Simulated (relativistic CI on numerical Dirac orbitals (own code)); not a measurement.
# Charge states of radium

Calculated at this level of theory: Dirac-Coulomb-Breit CI, KLI orbitals optimised for each configuration, QED by a radiative potential, valence Slater integrals scaled by 0.9 (own radial code, finite nucleus).

Each species is treated in one configuration, given outside its closed core. Radial values are for the open shell of highest l, unscaled and averaged over j; ζ includes the Breit term. Labels give the leading LS character, summed over repeated terms.

| Ion | Configuration | Its lowest level | LS weight (%) | g_J | g√(J(J+1)) | F² (cm⁻¹) | F⁴ (cm⁻¹) | ζ (cm⁻¹) |
| --- | --- | --- | --- | --- | --- | --- | --- | --- |
| Ra48+ | 4d⁴ | ³P0 | 61 |  | 0.00 | 303900 | 207100 | 149000 |
| Ra49+ | 4d³ | J = 3/2 (mixed) | 41 | 0.741 | 1.44 | 305600 | 208300 | 151100 |
| Ra50+ | 4d² | ³F2 | 72 | 0.771 | 1.89 | 307300 | 209500 | 153300 |
| Ra51+ | 4d | ²D3/2 | 100 | 0.792 | 1.53 |  |  | 155400 |
| Ra52+ | 3d¹⁰4s²4p⁶ | ¹S0 | 100 |  | 0.00 |  |  |  |
| Ra53+ | 3d¹⁰4s²4p⁵ | ²P°3/2 | 100 | 1.326 | 2.57 |  |  | 1.283e+06 |
| Ra54+ | 3d¹⁰4s²4p⁴ | ³P2 | 68 | 1.333 | 3.27 | 315200 |  | 1.297e+06 |
| Ra55+ | 3d¹⁰4s²4p³ | J = 3/2 (mixed) | 49 | 1.342 | 2.60 | 316400 |  | 1.311e+06 |
| Ra56+ | 3d¹⁰4s²4p² | ³P0 | 68 |  | 0.00 | 317600 |  | 1.325e+06 |
| Ra57+ | 3d¹⁰4s²4p | ? | ? | ? | ? | ? | ? | ? |
| Ra58+ | 3d¹⁰4s² | ¹S0 | 100 |  | 0.00 |  |  |  |
| Ra59+ | 3d¹⁰4s | ²S1/2 | 100 | 1.990 | 1.72 |  |  |  |
| Ra60+ | 3d¹⁰ | ¹S0 | 100 |  | 0.00 |  |  |  |
| Ra61+ | 3d⁹ | ²D5/2 | 100 | 1.184 | 3.50 |  |  | 494300 |
| Ra62+ | 3d⁸ | ³F4 | 84 | 1.193 | 5.34 | 731100 | 471900 | 502000 |
| Ra63+ | 3d⁷ | ⁴F9/2 | 53 | 1.199 | 5.96 | 736300 | 475500 | 509800 |
| Ra64+ | 3d⁶ | J = 4 (mixed) | 42 | 1.206 | 5.39 | 741600 | 479100 | 517600 |
| Ra65+ | 3d⁵ | J = 5/2 (mixed) | 28 | 1.221 | 3.61 | 746800 | 482600 | 525600 |
| Ra66+ | 3d⁴ | ³P0 | 62 |  | 0.00 | 752000 | 486200 | 533700 |
| Ra67+ | 3d³ | J = 3/2 (mixed) | 43 | 0.747 | 1.45 | 757200 | 489700 | 541900 |
| Ra68+ | 3d² | ³F2 | 70 | 0.766 | 1.88 | 762400 | 493200 | 550200 |
| Ra69+ | 3d | ²D3/2 | 100 | 0.780 | 1.51 |  |  | 558600 |
| Ra70+ | 3s²3p⁶ | ¹S0 | 100 |  | 0.00 |  |  |  |
| Ra71+ | 3s²3p⁵ | ²P°3/2 | 100 | 1.314 | 2.54 |  |  | 4.388e+06 |

Task: Fill in the row of Ra57+.

Result: Its lowest level ²P°1/2; LS weight (%) 100; g_J 0.654; g√(J(J+1)) 0.57; ζ (cm⁻¹) 1.339e+06.

Timing: 24 timed runs behind this needed 0.06 to 0.11 s of wall time each (median 0.08 s), on one thread (processor not recorded).
